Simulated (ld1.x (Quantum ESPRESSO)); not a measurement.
Lu (Z = 71): PAW pseudisation with PBE, non-relativistic reference atom.

| Quantity | Value |
| --- | --- |
| Element | Lu |
| Generator | ld1.x (Quantum ESPRESSO) 7.5 |
| Type | PAW |
| Functional | PBE |
| Relativity | non-relativistic |
| Frozen core | [Xe] |
| Valence charge | 17 |
| Reference configuration | 4f14 5d1 6s2 6p0 |
| Partial waves | 6s (bound): rcut 2.85, rcutus 3.70 bohr; 6s channel at 0.35 Ry: rcut 2.85, rcutus 3.70 bohr; 6p (bound, empty): rcut 3.45, rcutus 4.75 bohr; 6p channel at 0.7 Ry: rcut 3.45, rcutus 4.75 bohr; 5d (bound): rcut 1.60, rcutus 2.00 bohr; 5d channel at 3.8 Ry: rcut 1.60, rcutus 2.00 bohr; 4f (bound): rcut 0.55, rcutus 0.75 bohr; 4f channel at 1.65 Ry: rcut 0.55, rcutus 0.75 bohr |
| Local potential | all-electron potential smoothed inside 4.50 bohr (lloc = -1) |
| Core correction | Bessel-smoothed model core, default radius (core density twice the valence density) |
| Augmentation charge | BESSEL, radius 0.40 bohr |

All-electron outer shells of the reference configuration (PBE, non-relativistic, ld1.x):

```tsv
shell	level (eV)	outermost node (bohr)	outermost maximum (bohr)
5s	-50.83	0.61	1.13
5p	-30.12	0.63	1.24
4f	-15.24	–	0.46
6s	-4.10	1.55	3.36
5d	-2.63	0.69	1.78
6p	-1.46	1.79	4.37
```

Q: Is a potential produced?

A: No. ld1.x (Quantum ESPRESSO) 7.5 stopped with "new_paw_hamiltonian: negative rho": the pseudo-density turned negative during the self-consistent test, most likely because a state had been found with a wrong node count and its wave set to zero before. Before that it printed "Warning: n=1, l=0 expected 0 nodes, found 1".

Timing: the calculation behind this lasted 0.64 s of wall time on one thread (processor not recorded).
